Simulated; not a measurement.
The numbers below are computed, except where a source is named.
Neutral polonium, configuration [Xe] 4f14 5d8 6s2 6p6 (not the ground configuration).

Level of theory: Dirac Kohn-Sham, PBE, spin-unpolarised, spherical densities, point nucleus; open shells fill j = l - 1/2 first (a radial shooting solver on a logarithmic mesh with Libxc functionals).

Energy parts (eV):
total: -605333.75
kinetic: 711576.64
electron-nucleus: -1536936.98
Hartree: 231086.62
exchange-correlation: -11060.03

Orbitals (lengths in bohr, moments of r in powers of bohr; <r^-3> diverges for s and p1/2):
| orbital | occ. | eigenvalue (eV) | <r^2> | <1/r> | <r^-3> | small-component weight |
|---|---|---|---|---|---|---|
| 1s1/2 | 2 | -93126.72 | 0.0003352 | 105.4 | - | 1.03e-01 |
| 2s1/2 | 2 | -16802.20 | 0.005014 | 26.16 | - | 2.40e-02 |
| 2p1/2 | 2 | -16148.16 | 0.003516 | 26.08 | - | 2.40e-02 |
| 2p3/2 | 4 | -13691.18 | 0.004695 | 20.52 | 25470 | 2.10e-02 |
| 3s1/2 | 2 | -4086.706 | 0.03246 | 9.581 | - | 8.10e-03 |
| 3p1/2 | 2 | -3791.555 | 0.02944 | 9.484 | - | 8.04e-03 |
| 3p3/2 | 4 | -3239.474 | 0.03573 | 8.026 | 6077 | 7.15e-03 |
| 3d3/2 | 4 | -2758.883 | 0.02715 | 7.927 | 1070 | 7.04e-03 |
| 3d5/2 | 6 | -2642.339 | 0.02885 | 7.608 | 863.6 | 6.80e-03 |
| 4s1/2 | 2 | -959.7655 | 0.1545 | 4.078 | - | 2.82e-03 |
| 4p1/2 | 2 | -830.9346 | 0.1562 | 3.966 | - | 2.72e-03 |
| 4p3/2 | 4 | -693.9393 | 0.1866 | 3.462 | 1517 | 2.38e-03 |
| 4d3/2 | 4 | -485.1796 | 0.1920 | 3.270 | 244.1 | 2.17e-03 |
| 4d5/2 | 6 | -459.6205 | 0.2023 | 3.158 | 192.3 | 2.09e-03 |
| 4f5/2 | 6 | -188.0938 | 0.2155 | 2.838 | 43.58 | 1.73e-03 |
| 5s1/2 | 2 | -182.4957 | 0.7266 | 1.729 | - | 7.99e-04 |
| 4f7/2 | 8 | -182.1068 | 0.2215 | 2.796 | 41.21 | 1.70e-03 |
| 5p1/2 | 2 | -136.8607 | 0.8178 | 1.612 | - | 7.13e-04 |
| 5p3/2 | 4 | -109.1187 | 0.9857 | 1.431 | 304.7 | 6.07e-04 |
| 5d3/2 | 4 | -43.9638 | 1.426 | 1.180 | 36.22 | 4.29e-04 |
| 5d5/2 | 4 | -40.2472 | 1.517 | 1.140 | 28.06 | 4.06e-04 |
| 6s1/2 | 2 | -20.4879 | 4.261 | 0.6703 | - | 1.55e-04 |
| 6p1/2 | 2 | -9.8780 | 6.158 | 0.5566 | - | 1.07e-04 |
| 6p3/2 | 4 | -6.7186 | 8.146 | 0.4799 | 32.54 | 8.04e-05 |

The highest occupied level is 6p3/2 at -6.719 eV. The density falls to 0.001 e/bohr^3 at r = 4.66 bohr.

Timing: the calculation behind this took 0.35 s (wall time) on one thread (processor not recorded).
